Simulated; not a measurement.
Total energies of `C[N](C)[Ti]1234([OH])([N](C)C)[C@H]5[C@@H]1[C@@H]2[C@@H]3[C@H]54`.

```xyz
31

C    -2.447   -0.010   -0.915
N    -1.631   -0.229    0.262
C    -2.449   -0.235    1.442
Ti    0.187   -0.568   -0.197
O     0.291   -1.813   -1.566
N     0.604    1.056   -1.123
C     1.768    1.117   -1.968
C     0.164    2.364   -0.721
C     1.936   -0.068    1.312
C     2.267   -1.279    0.666
C     1.338   -2.260    1.070
C     0.423   -1.656    1.945
C     0.791   -0.297    2.096
H    -1.831    0.082   -1.813
H    -3.025    0.921   -0.825
H    -3.163   -0.831   -1.071
H    -1.852   -0.355    2.344
H    -3.192   -1.047    1.417
H    -3.011    0.706    1.535
H    -0.219   -1.679   -2.368
H     2.628    1.587   -1.463
H     2.069    0.116   -2.286
H     1.565    1.709   -2.873
H    -0.052    2.995   -1.596
H    -0.742    2.295   -0.116
H     0.927    2.895   -0.127
H     2.451    0.875    1.198
H     3.066   -1.422   -0.047
H     1.292   -3.273    0.701
H    -0.428   -2.140    2.400
H     0.274    0.444    2.687
```

Charge 0, multiplicity 1. Correlated methods include outer-core shells of Ti, which these sets cover unevenly. Scalar relativity is left out up to krypton. The structure was optimised at the PBE0-D4/def2-TZVP level. It is one conformer, not always the lowest. Basis def2-TZVPP.

RPA on PBE orbitals: Hartree–Fock energy of these orbitals -1383.53293 Eh, correlation -4.23195 Eh (frozen core).

```json
{"functional": "PBE0", "energy without D4 (Eh)": "-1387.46219", "D4 term (kJ/mol)": "-82.8"}
{"functional": "ωB97X-V", "energy without D4 (Eh)": "-1388.02395", "D4 term (kJ/mol)": "–"}
```

Problem. Give the same for LDA (SPW92), PBE, revPBE, BLYP, r2SCAN, B97M-V, B3LYP, r2SCANh, r2SCAN0, HSE06 (plane-wave form), BHLYP, CAM-B3LYP, LC-ωPBE, ωB97M-V, B2PLYP, PBE-QIDH. (Best estimate.)

Solution. Computed: 
```
             functional  energy without D4 (Eh)  D4 term (kJ/mol)
            LDA (SPW92)             -1381.58176                 –
                    PBE             -1387.40588             -95.2
                 revPBE             -1388.04226            -271.3
                   BLYP             -1388.09737            -199.3
                 r2SCAN             -1387.98431             -28.4
                 B97M-V             -1388.08590                 –
                  B3LYP             -1388.32821            -148.9
                r2SCANh             -1387.94006             -29.9
                r2SCAN0             -1387.87820             -32.6
HSE06 (plane-wave form)             -1387.42358             -77.5
                  BHLYP             -1387.91275            -112.3
              CAM-B3LYP             -1388.04584             -84.5
                LC-ωPBE             -1387.76642                 –
                ωB97M-V             -1388.00609                 –
                 B2PLYP             -1387.68647                 –
               PBE-QIDH             -1387.28585                 –
```

B3LYP takes the VWN-RPA correlation (the form of Gaussian; ORCA's B3LYP/G). HSE06 is the plane-wave form, built on full-range PBE exchange. The double hybrids freeze the cores in their second-order part.

LC-ωPBE has ω = 0.4 bohr⁻¹.

Wall times of runs on this molecule (31 atoms): PBE0-D4/def2-TZVPP single point, 2.8 s; LC-wPBE/def2-TZVPP single point, 3.3 s; B97M-V/def2-TZVPP single point, 3.9 s; wB97X-V/def2-TZVPP single point, 4.2 s; wB97M-V/def2-TZVPP single point, 6.5 s; PBE0-D4/def2-TZVP relaxation, 58 s. They ran on one NVIDIA H100 GPU, with 10 threads of AMD EPYC 7R13. The hosts were shared, and the program was a development build.
